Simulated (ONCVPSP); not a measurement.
## Pseudopotential generation for magnesium (Mg): ONCV, PW91, scalar-relativistic.

* Element: magnesium
* Generator: ONCVPSP 4.0.1
* Type: optimised norm-conserving Vanderbilt (ONCV)
* Functional: PW91
* Relativity: scalar-relativistic
* Frozen core: [He]
* Valence charge: 10
* Reference configuration: 2s2 2p6 3s1.5 3p0.5
* Partial waves: 2s+3s: rc 1.40 bohr, ncon 4, nbas 7, qcut 8.4 1/bohr, 2 projectors; 2p+3p: rc 1.30 bohr, ncon 4, nbas 7, qcut 12.2 1/bohr, 2 projectors
* Local potential: polynomial inside 1.10 bohr (lpopt 5, dvloc0 0 Ha)
* Core correction: Teter function, fcfact 3.5, rcfact 1.7

All-electron outer shells of the reference configuration (PW91, scalar-relativistic, ld1.x):

```csv
shell,level (eV),outermost node (bohr),outermost maximum (bohr)
1s,-1261.41,–,0.09
2s,-80.98,0.18,0.54
2p,-47.82,–,0.48
3s,-5.25,0.90,2.53
3p,-1.76,0.95,3.41
```

Estimate the cutoffs (Ha) at which the residual kinetic energy of the hardest occupied pseudo-wave falls to 1 and 0.1 mHa per electron.

52 Ha and 60 Ha.

Does the potential have ghost states?

No bound ghost flagged; no localised positive-energy state flagged.

Which valence shell sets the plane-wave cutoff?

2p: 52 Ha for 1 mHa per electron, against 40 Ha for 3p.

Tests: 2s2 2p6 3s2 3p0; 2s2 2p6 3s1 3p0; 2s2 2p6 3s0 3p0; 2s2 2p5 3s2 3p0. Which has the largest error in its energy relative to the reference configuration, and how large is it?

2s2 2p5 3s2 3p0, with +408 meV (all-electron minus pseudo) on +56.98 eV.

Run time: the ONCVPSP run behind this took 2.9 s of wall time on one thread (processor not recorded).
